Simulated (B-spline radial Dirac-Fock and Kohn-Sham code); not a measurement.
## Scattering functions of Pa³⁴⁺

System: protactinium as Pa³⁴⁺ in the configuration [Kr] 4d10 4f11.

Calculated with a radial finite-basis atomic code, using relativistic Hartree-Fock (Dirac-Fock) wave functions, averaged over the configuration. f₀ is the Fourier transform of the spherical electron density, S the Waller-Hartree incoherent function, and s = sin θ/λ.

| s (Å⁻¹) | f₀ | S |
| --- | --- | --- |
| 0 | 57.000 | 0.000 |
| 0.05 | 56.921 | 0.056 |
| 0.1 | 56.685 | 0.224 |
| 0.15 | 56.296 | 0.501 |
| 0.2 | 55.757 | 0.881 |
| 0.25 | 55.075 | 1.359 |
| 0.3 | 54.258 | 1.927 |
| 0.35 | 53.316 | 2.577 |
| 0.4 | 52.260 | 3.298 |
| 0.45 | 51.101 | 4.081 |
| 0.5 | 49.851 | 4.915 |
| 0.6 | 47.134 | 6.698 |
| 0.7 | 44.214 | 8.571 |
| 0.8 | 41.196 | 10.470 |
| 0.9 | 38.177 | 12.348 |
| 1 | 35.239 | 14.170 |
| 1.1 | 32.448 | 15.917 |
| 1.2 | 29.855 | 17.582 |
| 1.4 | 25.371 | 20.668 |
| 1.6 | 21.865 | 23.472 |
| 1.8 | 19.243 | 26.048 |
| 2 | 17.318 | 28.431 |
| 2.5 | 14.281 | 33.592 |
| 3 | 12.165 | 37.613 |
| 3.5 | 10.242 | 40.654 |
| 4 | 8.539 | 42.997 |
| 5 | 6.208 | 46.419 |
| 6 | 5.057 | 48.822 |

f₀ starts at the number of electrons, 57, and has fallen to half at s ≈ 1.26 Å⁻¹. The sum of ⟨r²⟩ over the electrons is 4.287 bohr².
